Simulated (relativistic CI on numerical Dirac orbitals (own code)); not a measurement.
Bh70+: sensitivity of the levels to the model

Base calculation: Dirac-Coulomb-Breit CI, KLI orbitals optimised for each configuration, model QED (radiative potential, 1s self-energy scaled to tabulated hydrogen-like ionisation energies), unscaled Slater integrals.

Configuration list (outside the closed core [Ar] 3d10): 4s2.4p6.4d, 4s2.4p6.4f, 4s2.4p5.4d2, 4s2.4p5.4d.4f, 4s.4p6.4d2, 4s.4p6.4d.4f, 4s2.4p6.5s, 4s2.4p6.5p, 4p6.4d3, 4p5.4d4, 4p5.4d3.4f, 4s.4p6.4f2, 4s.4p5.4f3, 4p6.4f3. Double excitations out of closed p, d and f shells are left out; levels of such configurations are missing from the list, as are those of other unlisted configurations, and high levels can miss mixing partners.

Variants: (1) P86 correlation estimate; (2) QED terms removed; (3) only the first 3 configurations. Shifts of the energy above 4s2.4p6.4d 2D_3/2, in eV, for the lowest level and the first level of each name with at least 55 % of one term (blank where a level changes its place among those of its configuration and J or its character, or is not in the variant):

```
               Level     Base    Δ(1)    Δ(2)    Δ(3)
   4s2.4p6.4d 2D_3/2    0.000   0.000   0.000   0.000
   4s2.4p6.4d 2D_5/2  130.535  +0.001  -0.244  +0.062
 4s2.4p5.4d2 4D°_1/2  283.752  +0.237  +1.527  -2.077
 4s2.4p5.4d2 4G°_9/2  409.644  +0.238  +1.290  -1.714
4s2.4p5.4d2 2H°_11/2  417.390  +0.238  +1.289  -1.651
 4s2.4p5.4d2 2G°_9/2  431.067  +0.237  +1.288  -1.957
 4s2.4p5.4d2 2P°_1/2  461.738  +0.237  +1.295  -1.937
  4s2.4p6.4f 2F°_5/2  490.447  +1.334  +0.585  -2.069
  4s2.4p6.4f 2F°_7/2  504.634  +1.846  +0.085  -1.914
4s2.4p5.4d2 4G°_11/2  539.420  +0.238  +1.046  -1.634
4s2.4p5.4d.4f 4G_5/2  727.857  +2.298  +1.627        
4s2.4p5.4d.4f 4D_1/2  745.176  +2.297  +1.627
```

At this charge energies of transitions that change n are usually good to better than 1 %, and those within a shell (Δn = 0) to a few per cent.

Ionisation energy from the two ground configurations alone: base 5171.22 eV; P86 correlation estimate 5173.23 eV. The NIST ASD value (theoretical) is 5170 eV.

LS names give the leading component of a level, which can be under half, so a name can repeat, a term be missing and a line seem to break the LS rules.

Timing: 4 timed runs behind this took 0.16 to 2.4 s of wall time each, on one thread of Arm Neoverse N1 or Intel Xeon Platinum 8488C (Sapphire Rapids). The hosts were shared, so the times are rough.
